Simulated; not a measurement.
# Molecular dynamics of C2H8ClGa

Input:

```yaml
crystal:
  periodic: [false, false, false]
  atoms:
    - { symbol: Ga, position_ang: [0.01681, 0.532328, -0.318379] }
    - { symbol: Cl, position_ang: [0.006063, 0.034599, 2.242905] }
    - { symbol: C, position_ang: [1.790285, -0.021637, -0.930171] }
    - { symbol: H, position_ang: [1.841807, -1.11842, -1.003804] }
    - { symbol: H, position_ang: [1.981606, 0.393495, -1.932656] }
    - { symbol: H, position_ang: [2.583696, 0.325627, -0.254211] }
    - { symbol: C, position_ang: [-1.774283, 0.036378, -0.930088] }
    - { symbol: H, position_ang: [-1.896199, -1.056414, -0.896044] }
    - { symbol: H, position_ang: [-2.558549, 0.500364, -0.31745] }
    - { symbol: H, position_ang: [-1.912788, 0.358984, -1.974194] }
    - { symbol: H, position_ang: [0.044573, 1.998882, 0.522861] }
    - { symbol: H, position_ang: [0.032179, 1.296915, 1.50313] }
basis:
  gaussian: { orbitals: def2-SVP }
hamiltonian:
  xc: pbe0
  dispersion: d4
md:
  timestep: 0.5
  n_steps: 200
  ensemble: nve
  temperature: 100.0
  initial_velocities: maxwell_boltzmann
  seed: 9515
```

Command:

```bash
$ dft run input.yaml --threads 4 --pin off --max-ram 5120MiB --backend cpu --events-out ev --progress --plain --runs-dir out
```

It starts at the highest image of a converged band. Of that band: A vibrational analysis at the climbing image gives one clearly imaginary mode, 507i cm⁻¹, and a faint second one (25i cm⁻¹) that may be numerical noise or a soft torsion: probably a first-order saddle point.

Output, in part (one step line in 3, the closing report, with atoms numbered from 0):

```
md step     0: t =     0.00 fs  T =   100.0 K  F+E_penalty+E_count = -67079.44330593 eV  E_kin = 0.129260 eV  conserved = -67079.31404593 eV  (26 SCF iters)
md step     3: t =     1.50 fs  T =    88.1 K  F+E_penalty+E_count = -67079.42779163 eV  E_kin = 0.113919 eV  conserved = -67079.31387302 eV  (23 SCF iters)
md step     6: t =     3.00 fs  T =    66.3 K  F+E_penalty+E_count = -67079.39942737 eV  E_kin = 0.085739 eV  conserved = -67079.31368882 eV  (23 SCF iters)
md step     9: t =     4.50 fs  T =    52.1 K  F+E_penalty+E_count = -67079.38115796 eV  E_kin = 0.067391 eV  conserved = -67079.31376670 eV  (24 SCF iters)
md step    12: t =     6.00 fs  T =    40.3 K  F+E_penalty+E_count = -67079.36589891 eV  E_kin = 0.052106 eV  conserved = -67079.31379328 eV  (24 SCF iters)
md step    15: t =     7.50 fs  T =    29.9 K  F+E_penalty+E_count = -67079.35223299 eV  E_kin = 0.038622 eV  conserved = -67079.31361126 eV  (23 SCF iters)
md step    18: t =     9.00 fs  T =    35.8 K  F+E_penalty+E_count = -67079.35999788 eV  E_kin = 0.046322 eV  conserved = -67079.31367545 eV  (23 SCF iters)
md step    21: t =    10.50 fs  T =    52.0 K  F+E_penalty+E_count = -67079.38111616 eV  E_kin = 0.067216 eV  conserved = -67079.31389981 eV  (23 SCF iters)
md step    24: t =    12.00 fs  T =    58.5 K  F+E_penalty+E_count = -67079.38944320 eV  E_kin = 0.075610 eV  conserved = -67079.31383370 eV  (23 SCF iters)
md step    27: t =    13.50 fs  T =    59.8 K  F+E_penalty+E_count = -67079.39095787 eV  E_kin = 0.077240 eV  conserved = -67079.31371778 eV  (23 SCF iters)
md step    30: t =    15.00 fs  T =    65.8 K  F+E_penalty+E_count = -67079.39888350 eV  E_kin = 0.085052 eV  conserved = -67079.31383143 eV  (23 SCF iters)
md step    33: t =    16.50 fs  T =    67.0 K  F+E_penalty+E_count = -67079.40049065 eV  E_kin = 0.086577 eV  conserved = -67079.31391402 eV  (23 SCF iters)
md step    36: t =    18.00 fs  T =    56.9 K  F+E_penalty+E_count = -67079.38733349 eV  E_kin = 0.073600 eV  conserved = -67079.31373329 eV  (23 SCF iters)
md step    39: t =    19.50 fs  T =    51.4 K  F+E_penalty+E_count = -67079.38014409 eV  E_kin = 0.066467 eV  conserved = -67079.31367723 eV  (22 SCF iters)
md step    42: t =    21.00 fs  T =    55.6 K  F+E_penalty+E_count = -67079.38565579 eV  E_kin = 0.071812 eV  conserved = -67079.31384413 eV  (24 SCF iters)
md step    45: t =    22.50 fs  T =    55.8 K  F+E_penalty+E_count = -67079.38592511 eV  E_kin = 0.072115 eV  conserved = -67079.31380966 eV  (24 SCF iters)
md step    48: t =    24.00 fs  T =    54.6 K  F+E_penalty+E_count = -67079.38422193 eV  E_kin = 0.070535 eV  conserved = -67079.31368703 eV  (23 SCF iters)
md step    51: t =    25.50 fs  T =    62.2 K  F+E_penalty+E_count = -67079.39414281 eV  E_kin = 0.080357 eV  conserved = -67079.31378563 eV  (23 SCF iters)
md step    54: t =    27.00 fs  T =    69.4 K  F+E_penalty+E_count = -67079.40365515 eV  E_kin = 0.089724 eV  conserved = -67079.31393139 eV  (23 SCF iters)
md step    57: t =    28.50 fs  T =    63.4 K  F+E_penalty+E_count = -67079.39579232 eV  E_kin = 0.081973 eV  conserved = -67079.31381901 eV  (23 SCF iters)
md step    60: t =    30.00 fs  T =    53.8 K  F+E_penalty+E_count = -67079.38327214 eV  E_kin = 0.069571 eV  conserved = -67079.31370076 eV  (23 SCF iters)
md step    63: t =    31.50 fs  T =    51.1 K  F+E_penalty+E_count = -67079.37990929 eV  E_kin = 0.066108 eV  conserved = -67079.31380096 eV  (23 SCF iters)
md step    66: t =    33.00 fs  T =    48.1 K  F+E_penalty+E_count = -67079.37598242 eV  E_kin = 0.062190 eV  conserved = -67079.31379205 eV  (24 SCF iters)
md step    69: t =    34.50 fs  T =    45.3 K  F+E_penalty+E_count = -67079.37226039 eV  E_kin = 0.058571 eV  conserved = -67079.31368982 eV  (23 SCF iters)
md step    72: t =    36.00 fs  T =    51.2 K  F+E_penalty+E_count = -67079.37987884 eV  E_kin = 0.066121 eV  conserved = -67079.31375830 eV  (23 SCF iters)
md step    75: t =    37.50 fs  T =    59.3 K  F+E_penalty+E_count = -67079.39051905 eV  E_kin = 0.076628 eV  conserved = -67079.31389126 eV  (24 SCF iters)
md step    78: t =    39.00 fs  T =    58.0 K  F+E_penalty+E_count = -67079.38874488 eV  E_kin = 0.074921 eV  conserved = -67079.31382420 eV  (24 SCF iters)
md step    81: t =    40.50 fs  T =    53.3 K  F+E_penalty+E_count = -67079.38255807 eV  E_kin = 0.068862 eV  conserved = -67079.31369613 eV  (23 SCF iters)
md step    84: t =    42.00 fs  T =    56.4 K  F+E_penalty+E_count = -67079.38669556 eV  E_kin = 0.072920 eV  conserved = -67079.31377516 eV  (23 SCF iters)
md step    87: t =    43.50 fs  T =    61.0 K  F+E_penalty+E_count = -67079.39272306 eV  E_kin = 0.078868 eV  conserved = -67079.31385472 eV  (23 SCF iters)
md step    90: t =    45.00 fs  T =    59.7 K  F+E_penalty+E_count = -67079.39096780 eV  E_kin = 0.077165 eV  conserved = -67079.31380261 eV  (23 SCF iters)
md step    93: t =    46.50 fs  T =    56.7 K  F+E_penalty+E_count = -67079.38702254 eV  E_kin = 0.073232 eV  conserved = -67079.31379023 eV  (24 SCF iters)
md step    96: t =    48.00 fs  T =    54.1 K  F+E_penalty+E_count = -67079.38369542 eV  E_kin = 0.069886 eV  conserved = -67079.31380925 eV  (23 SCF iters)
md step    99: t =    49.50 fs  T =    51.8 K  F+E_penalty+E_count = -67079.38074637 eV  E_kin = 0.067014 eV  conserved = -67079.31373261 eV  (23 SCF iters)
md step   102: t =    51.00 fs  T =    57.1 K  F+E_penalty+E_count = -67079.38755452 eV  E_kin = 0.073853 eV  conserved = -67079.31370149 eV  (23 SCF iters)
md step   105: t =    52.50 fs  T =    71.6 K  F+E_penalty+E_count = -67079.40638138 eV  E_kin = 0.092519 eV  conserved = -67079.31386223 eV  (24 SCF iters)
md step   108: t =    54.00 fs  T =    79.8 K  F+E_penalty+E_count = -67079.41713064 eV  E_kin = 0.103172 eV  conserved = -67079.31395908 eV  (23 SCF iters)
md step   111: t =    55.50 fs  T =    72.4 K  F+E_penalty+E_count = -67079.40743817 eV  E_kin = 0.093611 eV  conserved = -67079.31382766 eV  (24 SCF iters)
md step   114: t =    57.00 fs  T =    61.1 K  F+E_penalty+E_count = -67079.39267901 eV  E_kin = 0.078973 eV  conserved = -67079.31370597 eV  (23 SCF iters)
md step   117: t =    58.50 fs  T =    57.7 K  F+E_penalty+E_count = -67079.38829895 eV  E_kin = 0.074539 eV  conserved = -67079.31376012 eV  (24 SCF iters)
md step   120: t =    60.00 fs  T =    57.7 K  F+E_penalty+E_count = -67079.38843656 eV  E_kin = 0.074584 eV  conserved = -67079.31385241 eV  (23 SCF iters)
md step   123: t =    61.50 fs  T =    53.1 K  F+E_penalty+E_count = -67079.38247534 eV  E_kin = 0.068670 eV  conserved = -67079.31380584 eV  (24 SCF iters)
md step   126: t =    63.00 fs  T =    48.8 K  F+E_penalty+E_count = -67079.37677275 eV  E_kin = 0.063079 eV  conserved = -67079.31369326 eV  (23 SCF iters)
md step   129: t =    64.50 fs  T =    55.8 K  F+E_penalty+E_count = -67079.38577728 eV  E_kin = 0.072083 eV  conserved = -67079.31369432 eV  (23 SCF iters)
md step   132: t =    66.00 fs  T =    73.9 K  F+E_penalty+E_count = -67079.40933699 eV  E_kin = 0.095519 eV  conserved = -67079.31381824 eV  (23 SCF iters)
md step   135: t =    67.50 fs  T =    91.0 K  F+E_penalty+E_count = -67079.43159115 eV  E_kin = 0.117682 eV  conserved = -67079.31390919 eV  (23 SCF iters)
md step   138: t =    69.00 fs  T =    97.5 K  F+E_penalty+E_count = -67079.43998610 eV  E_kin = 0.126079 eV  conserved = -67079.31390684 eV  (23 SCF iters)
md step   141: t =    70.50 fs  T =    92.6 K  F+E_penalty+E_count = -67079.43361692 eV  E_kin = 0.119749 eV  conserved = -67079.31386749 eV  (23 SCF iters)
md step   144: t =    72.00 fs  T =    80.9 K  F+E_penalty+E_count = -67079.41835463 eV  E_kin = 0.104585 eV  conserved = -67079.31376927 eV  (28 SCF iters)
md step   147: t =    73.50 fs  T =    72.2 K  F+E_penalty+E_count = -67079.40709659 eV  E_kin = 0.093390 eV  conserved = -67079.31370646 eV  (23 SCF iters)
md step   150: t =    75.00 fs  T =    72.0 K  F+E_penalty+E_count = -67079.40686282 eV  E_kin = 0.093042 eV  conserved = -67079.31382072 eV  (23 SCF iters)
md step   153: t =    76.50 fs  T =    70.8 K  F+E_penalty+E_count = -67079.40540938 eV  E_kin = 0.091557 eV  conserved = -67079.31385241 eV  (23 SCF iters)
md step   156: t =    78.00 fs  T =    67.4 K  F+E_penalty+E_count = -67079.40081915 eV  E_kin = 0.087144 eV  conserved = -67079.31367549 eV  (23 SCF iters)
md step   159: t =    79.50 fs  T =    77.1 K  F+E_penalty+E_count = -67079.41332230 eV  E_kin = 0.099627 eV  conserved = -67079.31369550 eV  (24 SCF iters)
md step   162: t =    81.00 fs  T =    97.2 K  F+E_penalty+E_count = -67079.43953527 eV  E_kin = 0.125583 eV  conserved = -67079.31395179 eV  (23 SCF iters)
md step   165: t =    82.50 fs  T =   103.8 K  F+E_penalty+E_count = -67079.44816259 eV  E_kin = 0.134168 eV  conserved = -67079.31399501 eV  (23 SCF iters)
md step   168: t =    84.00 fs  T =    92.4 K  F+E_penalty+E_count = -67079.43316196 eV  E_kin = 0.119403 eV  conserved = -67079.31375943 eV  (23 SCF iters)
md step   171: t =    85.50 fs  T =    84.1 K  F+E_penalty+E_count = -67079.42238077 eV  E_kin = 0.108719 eV  conserved = -67079.31366216 eV  (24 SCF iters)
md step   174: t =    87.00 fs  T =    88.6 K  F+E_penalty+E_count = -67079.42830686 eV  E_kin = 0.114498 eV  conserved = -67079.31380926 eV  (23 SCF iters)
md step   177: t =    88.50 fs  T =    92.8 K  F+E_penalty+E_count = -67079.43381944 eV  E_kin = 0.119922 eV  conserved = -67079.31389768 eV  (23 SCF iters)
md step   180: t =    90.00 fs  T =    89.2 K  F+E_penalty+E_count = -67079.42905155 eV  E_kin = 0.115287 eV  conserved = -67079.31376414 eV  (23 SCF iters)
md step   183: t =    91.50 fs  T =    90.9 K  F+E_penalty+E_count = -67079.43120849 eV  E_kin = 0.117547 eV  conserved = -67079.31366100 eV  (23 SCF iters)
md step   186: t =    93.00 fs  T =   106.3 K  F+E_penalty+E_count = -67079.45125056 eV  E_kin = 0.137370 eV  conserved = -67079.31388080 eV  (23 SCF iters)
md step   189: t =    94.50 fs  T =   115.9 K  F+E_penalty+E_count = -67079.46383497 eV  E_kin = 0.149853 eV  conserved = -67079.31398227 eV  (23 SCF iters)
md step   192: t =    96.00 fs  T =   109.6 K  F+E_penalty+E_count = -67079.45548915 eV  E_kin = 0.141650 eV  conserved = -67079.31383958 eV  (23 SCF iters)
md step   195: t =    97.50 fs  T =    98.7 K  F+E_penalty+E_count = -67079.44132194 eV  E_kin = 0.127532 eV  conserved = -67079.31378952 eV  (23 SCF iters)
md step   198: t =    99.00 fs  T =    89.6 K  F+E_penalty+E_count = -67079.42963282 eV  E_kin = 0.115869 eV  conserved = -67079.31376388 eV  (24 SCF iters)
md step   200: t =   100.00 fs  T =    86.0 K  F+E_penalty+E_count = -67079.42493655 eV  E_kin = 0.111186 eV  conserved = -67079.31375083 eV  (26 SCF iters)
Total energy: -67079.42496617 eV, -2465.1233994396 hartree
Atom 0 at     0.004148     0.631832    -0.408863 Å, force    -0.563609     0.073321    -0.333161 eV/Å
Atom 1 at     0.047634    -0.053302     2.389758 Å, force     0.034309     0.615617    -0.258398 eV/Å
Atom 2 at     1.743680    -0.151011    -0.843527 Å, force     0.528288    -0.031447     0.026673 eV/Å
Atom 3 at     1.859129    -1.116434    -0.301305 Å, force     0.011460     0.323274    -0.250279 eV/Å
Atom 4 at     1.933476    -0.325632    -1.926759 Å, force    -0.236690     0.027667     0.402951 eV/Å
Atom 5 at     2.522449     0.550855    -0.479314 Å, force    -0.087169    -0.315481    -0.085816 eV/Å
Atom 6 at    -1.764020    -0.062105    -0.971017 Å, force    -0.190357    -0.488455    -0.220686 eV/Å
Atom 7 at    -1.867116    -1.115929    -0.644318 Å, force     0.003431     0.188322     0.179750 eV/Å
Atom 8 at    -2.626980     0.503899    -0.595983 Å, force     0.070003     0.069667     0.287599 eV/Å
Atom 9 at    -1.936372    -0.131028    -2.060075 Å, force     0.391394     0.198086    -0.068262 eV/Å
Atom 10 at    -0.031492     2.073775     0.317852 Å, force     0.116760    -0.115284     0.067988 eV/Å
Atom 11 at     0.110097     1.183723     1.886938 Å, force    -0.077820    -0.545288     0.251642 eV/Å
Dipole moment:     0.044088     0.025630    -0.059443 e Å
```

All steps were run. The conserved energy stayed within 0.039 meV per atom of its start (net change 0.025 meV per atom), so the integration is sound. A run of 0.1 ps of so small a system gives no equilibrium averages. The orbitals stay closed-shell, which can raise the energy where a bond breaks towards radicals; this wasn't checked here.

Between its relaxed ends the band would form Ga1–H11, Cl2–H12 and break Ga1–Cl2, H11–H12. These pairs go: Ga1–H11 1.69 → 1.62 Å, Cl2–H12 1.46 → 1.34 Å, Ga1–Cl2 2.61 → 2.88 Å, H11–H12 1.21 → 1.81 Å. In the last frame they stand as after the step (other bonds may differ from the relaxed reactants and products). It ends as C2H7Ga + ClH. Pairs count as bonded within 1.25 times the sum of covalent radii (0.12 Å more for H–H).

Last frame:

```xyz
12
Properties=species:S:1:pos:R:3
Ga 0.004 0.632 -0.409
Cl 0.048 -0.053 2.390
C 1.744 -0.151 -0.844
H 1.859 -1.116 -0.301
H 1.933 -0.326 -1.927
H 2.522 0.551 -0.479
C -1.764 -0.062 -0.971
H -1.867 -1.116 -0.644
H -2.627 0.504 -0.596
H -1.936 -0.131 -2.060
H -0.032 2.074 0.318
H 0.110 1.184 1.887
```

The run took 5.5 min on 4 threads of Arm Neoverse V2, on a shared host, peak memory 0.3 GiB.
